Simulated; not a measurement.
Polarisabilities and homonuclear dispersion coefficients (atomic units). Calculated with a radial shooting solver on a logarithmic mesh with Libxc functionals: scalar-relativistic Kohn-Sham, LDA (Slater exchange, Perdew-Wang correlation), spin-polarised, spherical densities, finite nucleus; open shells are filled with parallel spins first (spin-orbit coupling, left out, can overturn this in heavy ions); Fermi nuclear charge, rms radius of each element as measured or else 0.836 A^(1/3) + 0.57 fm. Response by self-consistent Sternheimer equations with the Hartree and adiabatic LDA kernel, the relativistic mass of each level held fixed and spin-orbit coupling left out. For heavy and open-shell atoms this level of theory can miss by tens of per cent. "Uncoupled" leaves out the induced potential. Quadrupole and octupole values are given only where no p, d or f shell is open.

| species | configuration | alpha1 (bohr^3) | alpha1, uncoupled | alpha2 (bohr^5) | alpha3 (bohr^7) | C6 | C8 | recommended alpha1 |
|---|---|---|---|---|---|---|---|---|
| Fr | [Rn] 7s1 | 288.0 | 346.6 | 9538 | 307000 | 4611 | 768500 | 317.8 +/- 2.4 |
| Np | [Rn] 5f4 6d1 7s2 | 139.7 | 276.5 | - | - | - | - | 151 +/- 20 |
| Fm | [Rn] 5f12 7s2 | 109.3 | 194.2 | - | - | 1503 | - | 113 +/- 20 |
| Hg+ | [Xe] 4f14 5d10 6s1 | 18.25 | 32.94 | 95.18 | 905.5 | 138.5 | 3461 | - |
| Zn2+ | [Ar] 3d10 | 2.999 | 3.833 | 10.31 | 37.37 | 8.118 | 99.89 | - |
| As2+ | [Ar] 3d10 4s2 4p1 | 9.827 | 16.03 | - | - | 42.89 | - | - |

Recommended values: Schwerdtfeger and Nagle, table of static dipole polarisabilities (2023 update), measured or computed.

Run times: 6 timed runs behind this took 0.6 to 4.7 s of wall time each (median 1.9 s), on one thread (processor not recorded).
